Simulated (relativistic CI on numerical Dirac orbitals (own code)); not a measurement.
Computed by Dirac-Coulomb-Breit CI, orbitals from a KLI potential per configuration, model QED, unscaled Slater integrals (own radial code, finite nucleus).

Configurations in the expansion (outside the closed core [Ne]): 3s2 3p6 3d5, 3s2 3p5 3d6, 3s2 3p4 3d7, 3s 3p6 3d6, 3p6 3d7, 3s 3p5 3d7, 3s2 3p6 3d4 4s, 3s2 3p6 3d4 4p, 3s2 3p4 3d6 4s, 3s2 3p6 3d4 4d, 3s2 3p5 3d5 4s, 3s2 3p4 3d6 4p, 3s2 3p6 3d4 4f, 3s2 3p5 3d5 4p, 3s 3p5 3d6 4s, 3s2 3p6 3d3 4s2, 3s 3p5 3d6 4p, 3s2 3p6 3d3 4s 4p, 3s 3p6 3d5 4s, 3s2 3p5 3d4 4s2. Levels of other configurations are missing.

At this charge energies of transitions that change n are usually good to better than 1 %, and those within a shell (Δn = 0) to a few per cent.

Outline of the computed level scheme of Bk LXXV. Lowest level of each configuration: 3s2 3p6 3d5 2D_5/2 at 0.000 eV; 3s2 3p5 3d6 4G°_11/2 at 694.316 eV.

Some strong electric-dipole decays among the lowest 45 levels: 3s2 3p5 3d6 2D°_5/2 → 3s2 3p6 3d5 2D_5/2 (6.0e+12 s⁻¹); 3s2 3p5 3d6 2P°_3/2 → 3s2 3p6 3d5 2D_5/2 (5.2e+12 s⁻¹); 3s2 3p5 3d6 4D°_7/2 → 3s2 3p6 3d5 2D_5/2 (1.8e+12 s⁻¹); 3s2 3p5 3d6 4D°_7/2 → 3s2 3p6 3d5 2D_5/2 (4.9e+11 s⁻¹); 3s2 3p5 3d6 2P°_3/2 → 3s2 3p6 3d5 2D_5/2 (6.9e+10 s⁻¹); 3s2 3p5 3d6 2P°_1/2 → 3s2 3p6 3d5 4D_3/2 (3.8e+10 s⁻¹); 3s2 3p5 3d6 2D°_5/2 → 3s2 3p6 3d5 4G_7/2 (3.2e+10 s⁻¹); 3s2 3p5 3d6 4G°_11/2 → 3s2 3p6 3d5 2H_11/2 (3.1e+10 s⁻¹).

LS names give the leading component of a level, which can be under half, so a name can repeat, a term be missing and a line seem to break the LS rules.

Cost: the calculation behind this needed 26 s of wall time on one thread (processor not recorded).
